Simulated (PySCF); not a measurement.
Spectroscopy problems

PySCF 2.14.0 with density-fitted response routines calculation with shielding tensors at PBE0/pcSseg-1 (GIAO) and GFN2-xTB structure; averaged over atoms made equivalent by symmetry, fast rotation or ring inversion, isolated molecule, single conformer, non-relativistic.

Scale: 1H and 13C against TMS (reference shieldings calculated alike). Splittings of carbon signals by F and P are missing where no couplings were computed. Where no couplings were computed, multiplicities follow the n + 1 count of equivalent neighbours, and m marks all less simple cases (inequivalent or close neighbours, rings, F or P nearby). Shifts are as computed. Against solution values, carbons near 30 ppm lie about +3 ppm off and those near 130 ppm about +5 ppm. Of 1211 compounds with measured shifts, 218 miss one by over three times the rms of a fit or turn the order of signals round; such compounds aren't used in these exercises.

(1) C₇H₅N. 1H NMR (400 MHz, computed): δ 7.80 (m, 1H), 7.47 (m, 1H), 6.13 (m, 1H), 5.41 (d, 1H), 3.55 (d, 1H). 13C{1H} NMR (computed): δ 154.3 (CH), 147.3 (CH), 124.8 (CH), 121.2 (C), 106.4 (CH), 102.7 (CH), 84.3 (C). Give a structure.

(2) C₇H₈O₂P₂. 1H NMR (500 MHz, computed): δ 9.49 (m, 1H), 9.12 (m, 1H), 4.21 (s, 3H), 3.44 (m, 3H). 13C{1H} NMR (computed): δ 222.0, 174.0, 163.6, 163.5, 138.3, 52.5, 31.6. Give a structure.

Results:

(1) SMILES C#C/C=C\C=C/C#N. Rings plus π bonds: 6 (no ring in the answer). 7 carbon signals for 7 carbons: no two carbons are equivalent. Carbon types of the structure: 2 × C, 5 × CH, which accounts for all hydrogens. δC 154.3, 147.3, 124.8, 106.4: alkene CH; an sp2 carbon of a C=C bond. δC 121.2: nitrile carbon; typical of a nitrile. δC 102.7: terminal alkyne carbon; the triple bond shields along its axis, which puts it between sp3 and sp2 carbons. δC 84.3: alkyne carbon; sp carbons lie upfield of alkene carbons because the cylindrical π system leaves one tensor component strongly shielded.

This is the structure that produced the data.

(2) SMILES COC(=O)c1ccpc(C)p1. 7 carbon signals for 7 carbons: no two carbons are equivalent. Carbon types of the structure: 3 × C, 2 × CH, 2 × CH3, which accounts for all hydrogens. δC 222.0, 163.5: substituted aromatic carbon. δC 174.0: ester carbonyl carbon; lone-pair donation from the attached heteroatom keeps it upfield of a ketone carbonyl. δC 163.6, 138.3: aromatic CH. δH 9.49, 9.12: hydrogen on an aromatic CH.

This is the structure that produced the data.

Time and hardware: of two timed runs behind this (PBE0/pcSseg-1 NMR shielding; inputs of 13 to 19 atoms), the shorter needed 18 s of wall time and the longer 49 s, on one thread of Arm Neoverse V1 or Arm Neoverse V2. The hosts were shared with other jobs, which can slow a run.
